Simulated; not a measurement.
Reactions of `[CH3][Ta](=[O])([F])[F]`.

Calculated with an electronic-structure code (gas phase, PBE0-D4/def2-TZVP geometries, no zero-point term in ΔE). CCSD(T)/CBS is the MP2 limit (def2-TZVPP, def2-QZVPP) plus CCSD(T) − MP2 in def2-TZVPP, frozen cores. def2 core potentials past Kr. For Br, Cd, Ta outer-core shells are correlated without core-valence functions, which leaves a few kJ/mol of doubt a bond. Scalar relativity is left out up to krypton. Each species was taken in one conformer, which may not be the lowest.

(1) Order these by ΔE at CCSD(T)/CBS, lowest first. (Best estimate.)
A. `[CH3][Ta](=[O])([F])[F]` + `N=C(N)[SiH3]` → `[CH3][Ta]([NH2])(=[O])[F]` + `N=C(F)[SiH3]`
B. `[CH3][Ta](=[O])([F])[F]` + `COB(O)Br` → `[O]=[Ta]([OH])([F])[F]` + `COB(C)Br`
C. `[CH3][Ta](=[O])([F])[F]` + `C=C[Si](F)(F)Cl` → `[O]=[Ta]([F])([F])[F]` + `C=C[Si](C)(F)Cl`
D. `[CH3][Ta](=[O])([F])[F]` + `C[O][Cd][F]` → `C[O][Ta](=[O])([F])[F]` + `[CH3][Cd][F]`

Largest T1 diagnostic: 0.020, for `[O]=[Ta]([F])([F])[F]`.

## Answers

(1) D (-1.72 eV), B (-0.36 eV), C (-0.25 eV), A (+0.96 eV).

Wall-clock times of runs on species here: CCSD(T)/def2-TZVPP single point (13 runs), 2.8 s to 8.6 min each. They ran on 2 to 4 threads of various AMD EPYC, Arm Neoverse and Intel Xeon processors (where recorded), plus one NVIDIA H100 GPU for 2 of the runs. Some shared hosts and GPUs; development build.
